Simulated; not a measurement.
Db III, configuration [Rn] 5f14 6d2.25 7s0.75 (fractional occupations, a model configuration). All-electron calculation, scalar-relativistic Kohn-Sham, r2SCAN, spin-unpolarised, spherical densities, finite nucleus; meta-GGA in the generalised Kohn-Sham scheme; Fermi nuclear charge, rms radius 5.96 fm (estimated from 0.836 A^(1/3) + 0.57 fm). Program: a radial shooting solver on a logarithmic mesh with Libxc functionals.

Normalised radial functions P(r) = r R(r), r in bohr:

r	6s
0.001665	0.1396
0.002275	0.1552
0.003108	0.1652
0.004246	0.1644
0.005801	0.1459
0.007925	0.1016
0.01083	0.0264
0.01467	-0.0729
0.02004	-0.1789
0.02738	-0.2393
0.03741	-0.1872
0.05111	0.0090
0.06982	0.2576
0.09539	0.3170
0.1303	0.0072
0.178	-0.4093
0.2432	-0.3122
0.3323	0.3523
0.4539	0.6287
0.6202	-0.0940
0.8472	-0.9847
1.157	-1.0956
1.581	-0.6210
2.16	-0.1964
2.951	-0.0322
4.032	-0.0023
5.508	-0.0001
7.525	0.0000

6s: eigenvalue -102.57 eV, 5 radial nodes at r = 0.0118, 0.0505, 0.131, 0.285, 0.603 bohr, <r> = 1.11 bohr, 90 % of the charge inside 1.58 bohr.

Time and hardware: the run behind this needed 0.16 s on one thread (processor not recorded).
